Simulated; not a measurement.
All-electron atom: Be3+ in 1s1 (the NIST ground configuration). Calculated with a radial shooting solver on a logarithmic mesh with Libxc functionals: non-relativistic Kohn-Sham, r2SCAN, spin-polarised, spherical densities, point nucleus; open shells are filled with parallel spins first; meta-GGA in the generalised Kohn-Sham scheme.

Normalised radial functions P(r) = r R(r), r in bohr:

| r | 1s up |
|---|---|
| 0.01575 | 0.2372 |
| 0.01833 | 0.2733 |
| 0.02134 | 0.3144 |
| 0.02484 | 0.3609 |
| 0.02892 | 0.4133 |
| 0.03367 | 0.4721 |
| 0.0392 | 0.5376 |
| 0.04563 | 0.6098 |
| 0.05312 | 0.6889 |
| 0.06185 | 0.7744 |
| 0.072 | 0.8655 |
| 0.08382 | 0.9608 |
| 0.0968 | 1.0531 |
| 0.1127 | 1.1501 |
| 0.1312 | 1.2429 |
| 0.1527 | 1.3268 |
| 0.1778 | 1.3965 |
| 0.207 | 1.4459 |
| 0.241 | 1.4686 |
| 0.2805 | 1.4588 |
| 0.3266 | 1.4122 |
| 0.3802 | 1.3266 |
| 0.4426 | 1.2036 |
| 0.5152 | 1.0487 |
| 0.595 | 0.8813 |
| 0.6927 | 0.6958 |
| 0.8064 | 0.5157 |
| 0.9388 | 0.3553 |
| 1.093 | 0.2249 |
| 1.272 | 0.1291 |
| 1.481 | 0.0661 |

1s up: eigenvalue -195.23 eV, 0 radial nodes, <r> = 0.376 bohr, 90 % of the charge inside 0.668 bohr.

The run behind this took 0.09 s of wall time on one thread (processor not recorded).
